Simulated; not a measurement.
# One elementary step

Start structure (C₂H₈OZn, closed shell), relaxed at PBE0-D4/def2-TZVP:

Zn1  (0.140, -0.345, 0.397)
C2  (0.900, 1.034, 1.561)
C3  (-0.460, -1.954, -0.543)
H4  (-0.337, 2.057, -1.266)
O5  (-0.775, 1.204, -1.206)
H6  (1.696, 1.586, 1.051)
H7  (0.134, 1.757, 1.856)
H8  (1.330, 0.618, 2.475)
H9  (0.020, -2.041, -1.523)
H10  (-1.541, -1.926, -0.708)
H11  (-0.235, -2.869, 0.011)
H12  (-0.874, 0.879, -2.105)
(Å)

The step: C₂H₆Zn ([CH3][Zn][CH3]) + H₂O → CH₄OZn ([CH3][Zn][OH]) + CH₄; bonds formed: Zn1–O5, C2–H4; bonds broken: Zn1–C2, H4–O5. Basis: def2-TZVPP and def2-QZVPP; cores frozen in the correlated methods. The 3s and 3p shells of Cu and Zn are frozen; filled d shells are correlated. Extrapolation: Hartree–Fock as exp(−7.88 √X), correlation as X^−2.97. Energies below are by CCSD(T) at an estimated basis limit (MP2 extrapolated from triple and quadruple zeta, plus CCSD(T) − MP2 in triple zeta).

**Question.** What are the electronic barrier and the energy of the step, from the start structure to the end structure? (Judge from chemistry; the value comes from the calculation.)

**Answer.** The calculation gives: Barrier 104.3 kJ/mol; step energy -55.0 kJ/mol (downhill); reverse barrier, their difference, 159.2 kJ/mol. Barrier and step energy count from the start structure, the reverse barrier from the end structure.

The saddle point: One imaginary mode of 1325i cm⁻¹.
```
  pair  start (Å)  saddle (Å)  end (Å)
Zn1–O5       2.41        2.00     1.78
 C2–H4       3.25        1.42     1.09
Zn1–C2       1.96        2.20     3.27
 H4–O5       0.96        1.23     2.56
```

Zero-point energy (harmonic, PBE0-D4): ZPE is 246.4 kJ/mol at the start and 236.5 kJ/mol at the saddle, so the barrier goes from 104.3 to 94.4 kJ/mol.

No T1 diagnostic of these runs exceeds 0.015.

The step is the kind of ligand exchange by which a precursor binds to a hydroxyl group, or is hydrolysed, in atomic layer deposition of oxides.

Labels in which every atom is bracketed show which atoms are joined, not bond orders.

For scale, one of the runs: CCSD(T)/def2-TZVPP, 269 basis functions, launched by `dft run in.yaml --threads 8 --pin off --events-out ev --progress --plain --max-ram 19148MiB`. Time: 2.3 min of wall clock on 8 CPU threads of an Arm Neoverse V1; the host was shared. Peak host memory: 7.1 GiB.
